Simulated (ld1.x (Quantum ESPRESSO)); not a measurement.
# Pseudopotential generation for Nd: PAW, LDA (PZ), scalar-relativistic.

- Element: Nd (Z = 60)
- Generator: ld1.x (Quantum ESPRESSO) 7.5
- Type: PAW
- Functional: LDA (PZ)
- Relativity: scalar-relativistic
- Frozen core: [Kr] 4d10
- Valence charge: 14
- Reference configuration: 4f3 5s2 5p6 5d0 6s0 6p0 (charge +3)
- Partial waves: 5s (bound): rcut 1.80, rcutus 2.20 bohr; 6s (bound, empty): rcut 1.80, rcutus 2.20 bohr; 5p (bound): rcut 2.25, rcutus 2.40 bohr; 6p (bound, empty): rcut 2.25, rcutus 2.40 bohr; 5d (bound, empty): rcut 2.45, rcutus 2.90 bohr; 5d channel at -0.65 Ry: rcut 2.45, rcutus 2.90 bohr; 4f (bound): rcut 0.95, rcutus 1.30 bohr; 4f channel at 0.9 Ry: rcut 0.95, rcutus 1.30 bohr
- Local potential: all-electron potential smoothed inside 1.15 bohr (lloc = -1)
- Core correction: Bessel-smoothed model core, default radius (core density twice the valence density)
- Augmentation charge: BESSEL, radius 1.10 bohr

All-electron outer shells of the reference configuration (LDA (PZ), scalar-relativistic, ld1.x):

| shell | level (eV) | outermost node (bohr) | outermost maximum (bohr) |
| --- | --- | --- | --- |
| 4p | -256.38 | 0.32 | 0.59 |
| 4d | -147.19 | 0.29 | 0.62 |
| 5s | -67.68 | 0.72 | 1.31 |
| 5p | -48.23 | 0.77 | 1.46 |
| 4f | -31.11 | – | 0.65 |
| 5d | -24.28 | 0.87 | 1.93 |
| 6s | -21.34 | 1.68 | 3.02 |
| 6p | -16.34 | 1.94 | 3.55 |

(1) Does the generator finish with these settings?

## Answers

(1) No. ld1.x (Quantum ESPRESSO) 7.5 stopped with "new_paw_hamiltonian: negative rho": the spherical valence density built from the smooth waves and the augmentation charge turned negative at some radius.

Run time: the calculation behind this lasted 0.15 s of wall time on one thread (processor not recorded).
